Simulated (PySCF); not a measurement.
Radial density of Sg⁷⁰⁺ (seaborgium, charge +70)

UHF, [Kr], closed-shell 1S. Calculation: PySCF 2.14, in an even-tempered Gaussian basis (17 s from 13 bohr⁻², ratio 2.5; 11 p from 17 bohr⁻², ratio 2.5; 7 d from 30 bohr⁻², ratio 2.5; 4 f from 81 bohr⁻², ratio 2.7; 4 g from 120 bohr⁻², ratio 2.7); no relativity, point nucleus.

```tsv
r (bohr)	4πr²ρ (e/bohr)
0.000233	0.5611
0.000392	1.535
0.000659	4.104
0.00111	10.56
0.00186	25.45
0.00314	55.04
0.00527	99.47
0.00887	135.5
0.0149	132.9
0.0251	147.3
0.0422	196.8
0.0710	158.2
0.119	175.5
0.201	56.44
0.338	29.43
0.568	0.2673
```

A non-relativistic calculation at this Z misses sizeable relativistic shifts. Spin-orbit coupling, which splits the p, d and f shells strongly at this Z, is absent.
